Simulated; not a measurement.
**Ligand exchange: KBr + CuNH2 → KNH2 + CuBr**

Species: KBr, singlet; CuNH2 `[NH2][Cu]`, singlet; KNH2 `[NH2][K]`, singlet; CuBr (copper(i) bromide), singlet. The partners trade Br for NH2: K–Br and Cu–NH2 bonds give way to K–NH2 and Cu–Br.

Shapes, held fixed at every level: PBE0-D4/def2-TZVP. Programs: an electronic-structure code. The zero-point and thermal change to 298 K, harmonic and unscaled (PBE0-D4/def2-TZVP), is -4.1 kJ/mol.

Q: Estimate ΔH(298 K) of this reaction.

A: wB97M-V/def2-TZVPP gives ΔH(298 K) = +84.6 kJ/mol; the levels span +84.6 to +104.5. The median of the levels is +92.6. No measured value is set beside it here. Relativity is left out for Br, Cu. Core time is wall time times threads, on shared x86 and Arm servers, and rough.

```json
{"level": "SPW92/def2-TZVPP", "kind": "LDA", "ΔH(298 K) (kJ/mol)": "+104.3", "core time (sum over the molecules)": "6.8 s"}
{"level": "PBE-D4/def2-TZVPP", "kind": "GGA", "ΔH(298 K) (kJ/mol)": "+101.5", "core time (sum over the molecules)": "11 s"}
{"level": "r2SCAN-D4/def2-TZVPP", "kind": "meta-GGA", "ΔH(298 K) (kJ/mol)": "+104.5", "core time (sum over the molecules)": "19 s"}
{"level": "B3LYP-D4/def2-TZVPP", "kind": "global hybrid", "ΔH(298 K) (kJ/mol)": "+92.6", "core time (sum over the molecules)": "15 s"}
{"level": "r2SCAN0-D4/def2-TZVPP", "kind": "global hybrid", "ΔH(298 K) (kJ/mol)": "+89.9", "core time (sum over the molecules)": "19 s"}
{"level": "wB97X-V/def2-TZVPP", "kind": "range-separated hybrid", "ΔH(298 K) (kJ/mol)": "+86.4", "core time (sum over the molecules)": "36 s"}
{"level": "wB97M-V/def2-TZVPP", "kind": "range-separated hybrid", "ΔH(298 K) (kJ/mol)": "+84.6", "core time (sum over the molecules)": "54 s"}
```

Timing: 32 timed runs behind this (inputs of 2 to 4 atoms) took 0.66 to 18 s of wall time each (median 2.4 s), on 2 threads of AMD EPYC 7R13 (where recorded). Among them: PBE-D4/def2-TZVPP single point (4 runs), 1.1 to 1.4 s each; r2SCAN-D4/def2-TZVPP single point (4 runs), 2.1 to 2.6 s each; wB97X-V/def2-TZVPP single point (4 runs), 3.6 to 5.5 s each; PBE0-D4/def2-TZVP vibrational analysis (4 runs), 13 to 18 s each. The times give a sense of scale, and aren't a controlled comparison. Some hosts were shared with other jobs. The program was a development build.
